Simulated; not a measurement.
`C[S][Zn][Br]` + NH₃ → `C[S][Zn][NH2]` + HBr at 600 K and 1 bar (ligand exchange at a Zn–Br bond).

Isolated molecules relaxed with PBE0-D4/def2-TZVP; ΔE leaves out vibrations. CBS: MP2 limit from def2 TZ/QZ plus the TZ coupled-cluster correction, frozen cores. This one scheme is used for every species. For Br outer-core shells are correlated without core-valence functions, which leaves a few kJ/mol of doubt a bond. Scalar relativity is left out up to krypton. Each species was taken in one conformer, which may not be the lowest.

```csv
species,CCSD(T)/CBS energy (Eh),H − E (kJ/mol),S (J/(mol·K))
`C[S][Zn][Br]`,-4789.42259,154.6,429.5
NH₃,-56.50880,112.4,219.5
`C[S][Zn][NH2]`,-2271.95901,225.1,437.6
HBr,-2573.91920,33.5,219.1
```

H − E and S are ideal-gas, rigid-rotor, harmonic terms from PBE0-D4/def2-TZVP, for one conformer and one mirror image of each species. 1 Eh = 2625.50 kJ/mol, R = 8.31446 J/(mol·K).

By hand: ΔE, ΔH, ΔS and ΔG.

ΔE = (-2271.95901) + (-2573.91920) − (-4789.42259) − (-56.50880) = 0.05318 Eh = 139.6 kJ/mol. Δ(H − E) = 225.1 + 33.5 − 154.6 − 112.4 = -8.4, so ΔH = 131.2 kJ/mol. ΔS = 437.6 + 219.1 − 429.5 − 219.5 = 7.7 J/(mol·K). ΔG = 131.2 − 600 × (7.7)/1000 = 126.6 kJ/mol.

By hand: the equilibrium constant, and the temperature at which ΔG would vanish if ΔH and ΔS stayed fixed.

log₁₀ K = −ΔG/(RT ln 10) = -11.0. ΔG = 0 at ΔH/ΔS = 17039 K, far beyond where these terms or the molecules hold.

The number of gas molecules stays the same, so ΔS is small and ΔH decides. A doubt of 5 kJ/mol in ΔE shifts log₁₀ K by 0.4 here. Other conformers and mirror images would add mixing entropy, several J/(mol·K) or more a flexible species. These are equilibria of isolated gas molecules and say nothing of rates. Largest T1 diagnostic: 0.014 (customary marks: 0.02 for closed shells, 0.045 for open ones).

Wall times of runs on species here (2 to 9 atoms): PBE0-D4/def2-TZVP relaxation (4 runs), 2.4 to 47 s each; PBE0-D4/def2-TZVP vibrational analysis (4 runs), 3.5 s to 2 min each. They ran on 2 to 4 threads of various AMD EPYC, Arm Neoverse and Intel Xeon processors. The hosts were shared, so the times are rough. The program was a development build.
